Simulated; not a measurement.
(HBe-mu-NMe2)2 (C₄H₁₄Be₂N₂). Total charge 0; singlet. Geometry PBE-D4/def2-SVP.

```xyz
22

Be   -0.033    0.976    0.616
Be    0.152   -0.934   -0.662
C     0.065    1.383   -2.056
C    -2.017    0.560   -1.128
C    -0.157   -1.341    1.981
C     2.034   -0.628    1.232
N    -0.555    0.601   -0.978
N     0.590   -0.588    0.964
H    -0.069    2.129    1.344
H     0.334   -2.036   -1.444
H    -0.152    0.941   -3.055
H     1.168    1.408   -1.935
H    -0.297    2.436   -2.054
H    -2.459    1.582   -1.092
H    -2.481   -0.032   -0.311
H    -2.315    0.088   -2.092
H     0.003   -0.919    2.999
H     0.148   -2.413    1.999
H    -1.248   -1.308    1.774
H     2.421   -1.672    1.220
H     2.277   -0.176    2.221
H     2.591   -0.056    0.459
```

Another isomer (singlet) lies 1.91 eV lower at PBE0-D4/def2-TZVP; other spin states weren't run for this one.

(1) Estimate the orbital energies around the gap (eV) with PBE-D4/def2-SVP, BLYP-D4/def2-TZVP, B97M-V/def2-TZVP, PBE0-D4/def2-SVP, CAM-B3LYP-D4/def2-TZVP.

## Answers

(1) 
```tsv
orbital	PBE-D4/def2-SVP	BLYP-D4/def2-TZVP	B97M-V/def2-TZVP	PBE0-D4/def2-SVP	CAM-B3LYP-D4/def2-TZVP
HOMO−9	-9.61	-9.61	-10.19	-11.16	-12.72
HOMO−8	-9.57	-9.58	-10.17	-11.13	-12.69
HOMO−7	-9.25	-9.20	-9.79	-10.75	-12.22
HOMO−6	-9.15	-9.09	-9.68	-10.64	-12.12
HOMO−5	-9.03	-9.00	-9.58	-10.50	-11.97
HOMO−4	-7.37	-7.27	-7.89	-8.75	-10.20
HOMO−3	-7.17	-7.16	-7.70	-8.63	-10.11
HOMO−2	-6.61	-6.63	-7.09	-7.97	-9.56
HOMO−1	-6.27	-6.20	-6.76	-7.66	-9.07
HOMO	-5.50	-5.48	-6.00	-6.80	-8.22
LUMO	-1.16	-1.11	-1.21	-0.29	0.56
LUMO+1	-0.19	-0.32	-0.37	0.64	0.96
LUMO+2	0.15	-0.06	-0.12	0.96	1.53
LUMO+3	0.57	0.31	0.34	1.38	1.67
LUMO+4	1.50	0.79	0.82	2.39	1.83
LUMO+5	1.84	1.05	1.09	2.67	2.63
```

Wall times with 22 atoms in the input: PBE-D4/def2-SVP single point, 3.1 s; PBE0-D4/def2-SVP single point, 4.7 s; BLYP-D4/def2-TZVP single point, 5.5 s; CAM-B3LYP-D4/def2-TZVP single point, 9 s; B97M-V/def2-TZVP single point, 25 s. They ran on 4 threads of Arm Neoverse V1. Launch command: `dft run in.yaml --threads 4 --pin off --events-out ev --progress --plain --max-ram 4787MiB`. Each time covers all that its run computed. The hosts were shared, and the program was a development build.
